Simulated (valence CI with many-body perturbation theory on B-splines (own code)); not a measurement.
The numbers below are computed, except where a source is named.
**Sensitivity of CI+MBPT for Ba XXXV**

Level of theory: configuration interaction combined with many-body perturbation theory (CI+MBPT): four valence electrons over a frozen Dirac-Fock core [Ar], radial functions for each j: 6 s, 6 p, 5 d, 5 f, 1 g, with the one-electron correlation potential Σ1 (screened to all orders), the two-electron term Σ2, the three-electron term Σ3, Breit, model QED; selected single and double excitations, second order for the rest, scaled by the run's own slope (own B-spline code, finite nucleus).

No measured spectrum was set against this ion. As an estimate, large intervals hold to a few tenths of a per cent, small ones and those within an open d or f shell to about a per cent. Only levels of the ground parity were solved; by the run's estimate the other parity begins above the list, which can be wrong where configurations are misplaced.

The reference run has the lowest level (3d3/2^4) J=0 and an ionisation energy of 2255.85 eV. Its largest variational space holds 8174 state functions.

Levels are named by their leading jj configuration (3d3/2^4 stands for four electrons in 3d with j = 3/2), which in mixed levels can hold well under half, so a name can repeat and another be missing. Letters in brackets count levels of one name in rising energy.

Changed runs:
A. hole-hole ladder in Σ2 on → off; Breit term on → off
B. size limit of the variational space 10000 → 1500
C. core polarisation of operators on → off
D. highest l in the core sums 6 → 1 (bad on purpose)

Excitation energies of the reference run in cm⁻¹, and shifts in cm⁻¹:

```tsv
Level	Reference	A	B	C	D
(3d3/2^3 3d5/2) J=1	102642	+968	+98	0	+1232
(3d3/2^3 3d5/2) J=2	158214	+3311	+165	0	+2256
(3d3/2^3 3d5/2) J=4	172519	+4923	+276	0	+3207
(3d3/2^3 3d5/2) J=3	183592	+4392	+204	0	+2857
(3d3/2^2 3d5/2^2) J=0	260286	+6171	-0.1	0	+80
(3d3/2^2 3d5/2^2) J=4 [a]	273569	+5681	+239	0	+3672
(3d3/2^2 3d5/2^2) J=2 [a]	288513	+6625	+265	0	+2494
(3d3/2^2 3d5/2^2) J=3 [a]	291350	+4822	+260	0	+4351
(3d3/2^2 3d5/2^2) J=5	313256	+6057	+309	0	+6163
(3d3/2^2 3d5/2^2) J=1	325044	+8792	+161	0	+2147
(3d3/2^2 3d5/2^2) J=6	329907	+7708	-5.5	0	+7030
(3d3/2^2 3d5/2^2) J=4 [b]	353948	+9039	+327	0	+5527
Ionisation energy (eV)	2255.85	+0.55	+0.0026	0	-0.84
```

No effect on these energies: C.

Run times: 5 timed runs behind this took 12 to 21 s of wall time each (median 19 s), on one thread of Arm Neoverse V1. The hosts were shared with other jobs.
